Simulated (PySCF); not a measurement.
Compound: Pt(CS)2(CO)2, C4O2PtS2 (singlet state).
Bonds: Pt1–C2, Pt1–C4, Pt1–C6, Pt1–C8, C2–S3, C4–S5, C6–O7, C8–O9.

Method: PySCF, PBE0-D3(BJ)/def2-SVP geometry optimisation, gas phase, def2 core potentials past Kr.

(1) Give the optimised bond lengths and angles.

Answers

(1) 
```
          bond  length (bohr)
Pt1–C2, Pt1–C4          3.649
Pt1–C6, Pt1–C8          3.770
  C2–S3, C4–S5          2.918
  C6–O7, C8–O9          2.151
```

Bonds in one row agree within 0.02 bohr and their mean is given. A selection of angles:
```
    angle  degrees
C2–Pt1–C4    112.4
C2–Pt1–C6    110.1
C4–Pt1–C6    108.3
C6–Pt1–C8    106.7
Pt1–C2–S3    177.0
Pt1–C6–O7    176.3
```

The 4 C–Pt bonds span 1.931 Å (Pt1–C4) to 1.995 Å (Pt1–C6), a spread of 0.064 Å. Pt1 (platinum bonded to 4 C) is tetrahedral (angles from 106.7° to 112.4°).

Not checked by PBE0-D3(BJ)/def2-SVP frequencies.

The run took 1.8 min on one thread of an Intel Xeon 6975P-C, shared host, and the process peaked at 0.61 GiB of memory. These figures are those of the optimisation.
